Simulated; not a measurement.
Q: Coulomb parameter of the 5d shell of the tungsten ion W2+ in the model configuration [Xe] 4f14 5d2 6p2, as a second difference U = [E(n + 0.5) + E(n - 0.5) - 2 E(n)] / (0.5)^2 with all orbitals relaxed. "Bare": the charge of the atom changes with n. "Screened": the 6p shell takes up the change at fixed total charge, which measures U(5d,5d) + U(6p,6p) - 2 U(5d,6p). All-electron calculation, scalar-relativistic Kohn-Sham, r2SCAN, spin-unpolarised, spherical densities, finite nucleus; meta-GGA in the generalised Kohn-Sham scheme; Fermi nuclear charge, rms radius 5.3658 fm. Program: a radial shooting solver on a logarithmic mesh with Libxc functionals. Estimate both.

A: U(bare) = 11.090 eV, U(screened by 6p) = 1.688 eV, against the Slater integral F0(5d,5d) = 14.259 eV with frozen orbitals.

Time and hardware: 5 timed runs behind this took 0.13 to 0.14 s of wall time each (median 0.14 s), on one thread (processor not recorded).
